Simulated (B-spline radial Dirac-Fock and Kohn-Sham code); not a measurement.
## EELS cross sections of the Cf O1 edge

System: atomic californium, [Rn] 5f10 7s2. Method: the first Born approximation with generalised oscillator strengths from a Dirac-Hartree-Slater potential (longitudinal and transverse terms; continuum final states only, so no white lines or fine structure). Computed with an atomic code on a B-spline grid. The edge is taken at 416.0 eV (tabulated value).

Partial cross sections σ(β, Δ) in barn, integrated over a window Δ above the edge and up to the collection semi-angle β, for parallel illumination:

| E₀ (kV) | β (mrad) | Δ = 25 eV | Δ = 50 eV | Δ = 100 eV | Δ = 200 eV | Δ = 300 eV |
| --- | --- | --- | --- | --- | --- | --- |
| 60 | 20 | 117 | 215 | 370 | 581 | 715 |
| 60 | 50 | 302 | 558 | 948 | 1430 | 1700 |
| 80 | 20 | 111 | 203 | 350 | 549 | 678 |
| 80 | 50 | 295 | 549 | 945 | 1440 | 1700 |
| 100 | 100 | 388 | 755 | 1410 | 2450 | 3070 |
| 120 | 20 | 104 | 191 | 328 | 513 | 632 |
| 120 | 50 | ? | ? | ? | ? | ? |
| 200 | 5 | 38.6 | 71.2 | 124 | 197 | 242 |
| 200 | 10 | 59.9 | 110 | 192 | 306 | 380 |
| 200 | 20 | 104 | 191 | 326 | 503 | 614 |
| 200 | 100 | 249 | 484 | 903 | 1580 | 2000 |
| 300 | 10 | 60.1 | 111 | 192 | 305 | 380 |
| 300 | 50 | 203 | 394 | 731 | 1260 | 1580 |
| 300 | 100 | 203 | 395 | 737 | 1290 | 1630 |

Task: Give the row for 120 kV and 50 mrad.

Result: 278 b for 25 eV, 527 b for 50 eV, 931 b for 100 eV, 1460 b for 200 eV, 1740 b for 300 eV.
